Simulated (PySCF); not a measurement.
# Ionisation energy of Db(69+) by level of theory

Db(69+) [Kr] (1S) → Db(70+) [Ar] 3d10 4s2 4p5 (2P), as a difference of total energies. All numbers are calculated (PySCF 2.14, the spin-free X2C one-electron Hamiltonian (Gaussian nucleus), in an even-tempered Gaussian basis (17 s from 12 bohr⁻², ratio 2.5; 14 p from 16 bohr⁻², ratio 2.5; 7 d from 29 bohr⁻², ratio 2.5; 4 f from 78 bohr⁻², ratio 2.7; 4 g from 120 bohr⁻², ratio 2.7)). Correlated levels: outer shells: [Ne] frozen; virtual orbitals above 40 to 60 times the deepest correlated orbital energy dropped. The calculations carry no spin-orbit coupling.

```
                method  ionisation energy (eV)
                   UHF                  5440.2
    MP2 (outer shells)                  5442.0
SCS-MP2 (outer shells)                  5441.7
   CCSD (outer shells)                  5441.8
CCSD(T) (outer shells)                  5441.8
```

Breit and QED terms and the two-electron picture change are absent.

The reference lies between the lowest fine-structure levels, while these numbers refer to the centres of the terms.

For comparison: 5260 ± 50 eV (theoretical estimate listed by NIST; NIST Atomic Spectra Database, ionization energies).
